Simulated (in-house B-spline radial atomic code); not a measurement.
Radial electron density of Bh LXXXIV (Bh83+), [Ar] 3d6. Method: Dirac-Hartree-Fock, average of configuration, Fermi nucleus of rms radius 5.97332 fm. Calculated with a B-spline radial code for spherical atoms.

Columns: r (bohr), 4πr²n(r) (electrons per bohr), bar.

```
0.000187    6.565 #
 0.00022    8.304 ##
 0.00026    10.48 ##
0.000306    13.06 ###
0.000361    16.22 ####
0.000426    20.03 ####
0.000503    24.62 #####
0.000593    30.03 #######
0.000699    36.42 ########
0.000824    43.91 ##########
0.000972    52.65 ###########
 0.00115    62.91 ##############
 0.00135    73.97 ################
 0.00159    86.54 ###################
 0.00188    100.6 ######################
 0.00222    115.4 #########################
 0.00261    130.3 ############################
 0.00308    145.2 ################################
 0.00363    158.9 ###################################
 0.00428    170.5 #####################################
 0.00505    178.8 #######################################
 0.00595    182.9 ########################################
 0.00702    182.2 ########################################
 0.00828    177.1 #######################################
 0.00976    168.8 #####################################
  0.0115    159.9 ###################################
  0.0136    153.6 ##################################
   0.016    153.6 ##################################
  0.0189    161.5 ###################################
  0.0223    176.1 ######################################
  0.0262    191.8 ##########################################
   0.031    201.7 ############################################
  0.0365    197.9 ###########################################
   0.043    179.6 #######################################
  0.0508    153.5 #################################
  0.0598    133.6 #############################
  0.0706    129.3 ############################
  0.0832    138.2 ##############################
  0.0981    145.1 ################################
   0.116    132.9 #############################
   0.136    100.9 ######################
   0.161    58.75 #############
    0.19    25.94 ######
   0.224    8.328 ##
   0.264    1.849 
   0.311   0.2685 
   0.367  0.02301 
   0.433  0.00109
```

On this grid the curve has 3 maxima, near 0.00595, 0.031, 0.0981 bohr.

The 3p1/2 radial function P(r) = rR(r), positive near the nucleus, with its small component Q(r) (sign convention: Q ≈ (P' + κP/r)/2c):

```tsv
r (bohr)	P	Q
0.000187	0.06058	0.153
0.00026	0.08426	0.191
0.000361	0.1124	0.2358
0.000503	0.1472	0.2894
0.000699	0.1907	0.3517
0.000972	0.2467	0.4238
0.00135	0.3198	0.5049
0.00188	0.4178	0.5938
0.00261	0.548	0.6836
0.00363	0.7237	0.7662
0.00505	0.9554	0.8251
0.00702	1.247	0.8367
0.00976	1.581	0.7726
0.0136	1.892	0.6049
0.0189	2.024	0.3308
0.0262	1.738	-0.007211
0.0365	0.7674	-0.3142
0.0508	-0.8783	-0.4486
0.0706	-2.594	-0.3473
0.0981	-3.321	-0.1165
0.136	-2.546	0.0412
0.19	-1.093	0.05333
0.264	-0.2309	0.01621
0.367	-0.01842	0.001567
```

Run time: a run of the calculation behind this took 0.51 s on one thread (processor not recorded).
